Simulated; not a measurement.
A structure relaxed at r2SCAN-D4/def2-SVP, charge 2, doublet:

```xyz
27

Br    1.3956    1.3807    1.2393
Br   -1.3988   -1.3835   -1.2425
C    -2.2546    0.2367    2.2785
C    -3.2598    0.3430    3.3027
C     2.2563   -0.2358   -2.2772
C     3.2662   -0.3378   -3.2971
C     1.2300   -2.5752    1.4783
C     1.7858   -3.7276    2.1368
C    -1.2353    2.5712   -1.4818
C    -1.7895    3.7245   -2.1400
N    -1.4430    0.1494    1.4534
N     1.4403   -0.1517   -1.4561
N     0.7840   -1.6451    0.9461
N    -0.7879    1.6417   -0.9498
V    -0.0017   -0.0015   -0.0017
H    -2.7791    0.4196    4.2912
H    -3.9103   -0.5460    3.2821
H    -3.8733    1.2419    3.1313
H     3.7459    0.6426   -3.4470
H     2.8095   -0.6680   -4.2439
H     4.0320   -1.0688   -2.9922
H     2.8136   -3.5091    2.4681
H     1.8011   -4.5834    1.4430
H     1.1727   -3.9879    3.0144
H    -1.5584    4.6329   -1.5607
H    -2.8826    3.6164   -2.2259
H    -1.3585    3.8210   -3.1493
```

**Question.** Give its formula, name or SMILES.

**Answer.** trans-[VBr2(NCMe)4]2+ (C₈H₁₂Br₂N₄V²⁺).

**Question.** Summarise the bond lengths by kind (pairs closer than 1.2 times the sum of covalent radii, bridged metal pairs left out).

**Answer.** 4 × C–N 1.16 Å; 4 × C–C 1.44 Å; 4 × N–V 2.05 Å; 2 × Br–V 2.32 Å; 12 × C–H 1.10 Å. The metal has 6 neighbours: Br 2.32 Å, Br 2.32 Å, N 2.05 Å, N 2.05 Å, N 2.05 Å, N 2.05 Å.

Time and hardware: the r2SCAN-D4/def2-SVP relaxation behind this (27 atoms in its input) took 29 s on one NVIDIA H100 GPU, with 2 threads of AMD EPYC 7R13. Command: `dft run in.yaml --threads 2 --pin off --events-out ev --progress --plain --max-ram 32768MiB --backend cuda --devices 0, --max-vram 18GiB`. The host and GPU were shared with other jobs. The program was a development build.
